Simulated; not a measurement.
Consider the formal exchange of groups at a C–Ge bond: `S[CH2][GeH2][Cl]` + `[F][ZnH]` → `[F][Zn][CH2]S` + `[Cl][GeH3]`.

Calculated with an electronic-structure code (gas phase, PBE0-D4/def2-TZVP geometries, no zero-point term in ΔE). CCSD(T)/CBS adds triple-zeta CCSD(T) − MP2 to the extrapolated MP2 energy (def2 sets, frozen cores). Functionals use def2-TZVPP. B3LYP here is the variant with VWN-RPA as its local correlation; programs differ in this. For Ge outer-core shells are correlated without core-valence functions, which leaves a few kJ/mol of doubt a bond. Scalar relativity is left out up to krypton. One conformer a species, not always the lowest.

`S[CH2][GeH2][Cl]`:

```xyz
9

S    -1.247   -0.660   -1.529
C    -0.086   -0.970   -0.182
Ge    0.781    0.661    0.453
Cl   -0.810    1.966    1.122
H    -1.949    0.308   -0.916
H    -0.565   -1.495    0.646
H     0.686   -1.625   -0.593
H     1.678    0.421    1.678
H     1.511    1.394   -0.678
```

`[F][ZnH]`:

Z-matrix (Å, degrees):
```
Zn
F 1 1.750
H 1 1.507 2 180.0
```

`[F][Zn][CH2]S`:

Cartesian coordinates in Å:
```
F -1.343 -0.136 2.803
Zn -0.793 -0.217 1.142
C -0.128 -0.274 -0.661
S 1.618 0.217 -0.754
H -0.731 0.302 -1.363
H -0.143 -1.312 -0.999
H 1.519 1.420 -0.168
```

`[Cl][GeH3]`:

Cartesian coordinates in Å:
```
Cl -1.457 0.292 -1.331
Ge 0.117 -0.023 0.107
H 0.208 1.245 0.962
H 1.407 -0.269 -0.682
H -0.276 -1.245 0.944
```

**Question.** Is it downhill or uphill in electronic energy at CCSD(T)/CBS, and by how much? (Estimate.)

**Answer.** Computed: Uphill: ΔE = +0.18 eV.

**Question.** What do these levels give: B97M-V, r2SCAN0-D4, CAM-B3LYP-D4, PBE, BLYP, B3LYP, r2SCANh, CAM-B3LYP, RPA@PBE/def2-TZVPP, MP2/def2-TZVPP, CCSD(T)/def2-TZVPP, HF/def2-QZVPP? (An estimate is asked.)

**Answer.** The calculation gave: B97M-V 0.21, r2SCAN0-D4 0.18, CAM-B3LYP-D4 0.18, PBE 0.10, BLYP 0.06, B3LYP 0.09, r2SCANh 0.16, CAM-B3LYP 0.13, RPA@PBE/def2-TZVPP 0.20, MP2/def2-TZVPP 0.20, CCSD(T)/def2-TZVPP 0.20, HF/def2-QZVPP 0.13 eV.

**Question.** What do rigid-rotor, harmonic-oscillator terms from PBE0-D4/def2-TZVP frequencies (298.15 K, 1 bar) make of the CCSD(T)/CBS value? (Estimate.)

**Answer.** The program gave: ΔZPE = +0.01 eV, ΔH = +0.19 eV, ΔS = 15 J/(mol·K), ΔG = +0.14 eV.

Largest T1 diagnostic among the species: 0.018.

Leaving LDA and LC-ωPBE aside and taking each functional with its dispersion term where it has one, the values, not all of them listed here, spread over 0.07 eV, from B2PLYP to B97M-V. LDA lies +0.07 eV from PBE without D4. In def2-TZVPP, CCSD(T) changes the Hartree–Fock value by +0.05 eV (the triples alone add +0.01 eV) and MP2 changes it by +0.05 eV. From BLYP to BHLYP (50 % exact exchange), in def2-TZVPP and without D4, ΔE moves by +0.07 eV.

Wall times of runs on species here (3 to 9 atoms): PBE0-D4/def2-TZVPP single point (4 runs), 0.81 to 3.2 s each; CAM-B3LYP-D4/def2-TZVPP single point (4 runs), 1 to 3.6 s each; r2SCAN0-D4/def2-TZVPP single point (4 runs), 1.6 to 4.4 s each; B97M-V/def2-TZVPP single point (4 runs), 2.1 to 8 s each; MP2/def2-QZVPP single point (2 runs), 6 to 19 s each; PBE0-D4/def2-TZVP vibrational analysis (4 runs), 9.5 to 79 s each. They ran on 2 to 4 threads of AMD EPYC 7R13 or Intel Xeon Platinum 8259CL (where recorded). Some hosts were shared, and the program was a development build.
